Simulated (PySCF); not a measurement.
**Removing the step error of a finite difference**

System: H4AlClO (SMILES O.[AlH2][Cl]), singlet, geometry from GFN2-xTB (such geometries of metal compounds can be far from the true shape). Level: PySCF with PBE0/def2-SVP, polarisability. Sums are taken with unrounded values, so a last digit can differ.

Second differences of the energy in a field along z gave a polarisability along z of 33.778 bohr³ at step 0.005 and 33.860 bohr³ at step 0.02 (atomic units).

Task: Extrapolate to zero step.

Result: The leading error of a symmetric difference goes as h², so A(h) = A0 + c h². Then c = (33.860 - (33.778))/(0.02² - 0.005²) = 219 (atomic units) and A0 = 33.778 - c × 0.005² = 33.773 bohr³. The analytic value from the same program and level is 33.773 bohr³: the smaller step missed it by 0.005, the extrapolation by 0.000.
